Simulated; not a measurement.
Program: an electronic-structure code. Geometries: PBE0-D4/def2-TZVP. ΔE: electronic, gas phase. CCSD(T)/CBS is the MP2 limit (def2-TZVPP, def2-QZVPP) plus CCSD(T) − MP2 in def2-TZVPP, frozen cores. This one scheme is used for every species. Functionals use def2-TZVPP. B3LYP here is the variant with VWN-RPA as its local correlation; programs differ in this. HSE06 is defined as in plane-wave codes. For Br outer-core shells are correlated without core-valence functions, which leaves a few kJ/mol of doubt a bond. Scalar relativity is left out up to krypton.

`BrB1CC1Br` + H₂ → `BrC1BC1` + HBr  (hydrogenolysis of a B–Br bond)

`BrB1CC1Br`:

Cartesian coordinates in Å:
```
Br 1.115 0.390 -2.545
B 0.326 0.263 -0.862
C 0.336 0.575 0.622
C -0.678 -0.433 0.037
Br -0.413 -2.302 0.381
H -0.112 1.480 1.025
H 1.152 0.198 1.235
H -1.726 -0.171 0.107
```

H₂:

Z-matrix (Å, degrees):
```
H
H 1 0.746
```

`BrC1BC1`:

Z-matrix (Å, degrees):
```
C
B 1 1.523
C 1 1.528 2 59.9
Br 1 1.926 2 111.2 3 109.0
H 1 1.081 2 129.1 3 -105.5
H 2 1.182 1 147.6 3 -171.0
H 3 1.086 1 120.7 2 111.6
H 3 1.089 1 112.9 2 -111.0
```

HBr:

Z-matrix (Å, degrees):
```
Br
H 1 1.420
```

| level | ΔE (kJ/mol) | difference from CCSD(T)/CBS |
| --- | --- | --- |
| PBE-D4 | 66.5 | 4.7 |
| PBE0-D4 | 61.3 | -0.5 |
| r2SCANh-D4 | 62.7 | 0.9 |
| CAM-B3LYP-D4 | 53.1 | -8.7 |
| ωB97X-V | 55.0 | -6.8 |
| B2PLYP | 57.3 | -4.5 |
| r2SCAN | 62.8 | 1.0 |
| B3LYP | 50.3 | -11.5 |
| HSE06 | 56.6 | -5.2 |
| BHLYP | 45.4 | -16.4 |
| CAM-B3LYP | 47.6 | -14.2 |
| CCSD(T)/def2-SVP | 59.5 | -2.3 |
| HF/def2-TZVPP | 34.4 | -27.4 |
| SCS-MP2/def2-TZVPP | 63.2 | 1.4 |
| CCSD/def2-TZVPP | 55.2 | -6.6 |
| SCS-MP2/def2-QZVPP | 63.0 | 1.2 |
| CCSD(T)/CBS | 61.8 | 0 |

Largest T1 diagnostic among the species: 0.010.

From r2SCAN to r2SCAN0 (25 % exact exchange), in def2-TZVPP and without D4, ΔE moves by −4.2 kJ/mol. The D4 term adds +9.1 kJ/mol with B3LYP and +5.1 kJ/mol with PBE0; it sums over pairs of atoms, weighted by their polarisabilities, and B3LYP, whose exchange is more repulsive, gets the larger term. In def2-TZVPP, CCSD(T) changes the Hartree–Fock value by +27.0 kJ/mol (the triples alone add +6.2 kJ/mol) and MP2 changes it by +37.1 kJ/mol.

CCSD(T)/CBS has its own doubt, a few kJ/mol and more with outer-core shells, so smaller differences from it don't rank the levels.

Wall times of runs on species here (2 to 8 atoms): PBE-D4/def2-TZVPP single point (4 runs), 0.1 to 2.9 s each on 2 to 4 threads; CAM-B3LYP-D4/def2-TZVPP single point (4 runs), 0.1 to 4 s each on 2 to 4 threads; r2SCANh-D4/def2-TZVPP single point (4 runs), 0.2 to 6 s each on 2 to 4 threads; CCSD(T)/def2-QZVPP single point (2 runs), 0.15 to 6.5 s each on 2 threads; MP2/def2-QZVPP single point (2 runs), 16 to 23 s each on 2 to 4 threads; PBE0-D4/def2-TZVP vibrational analysis (4 runs), 0.15 s to 2.2 min each on 2 to 4 threads. They ran on AMD EPYC 7R13 or Arm Neoverse V2 (where recorded). Some hosts were shared, and the program was a development build.
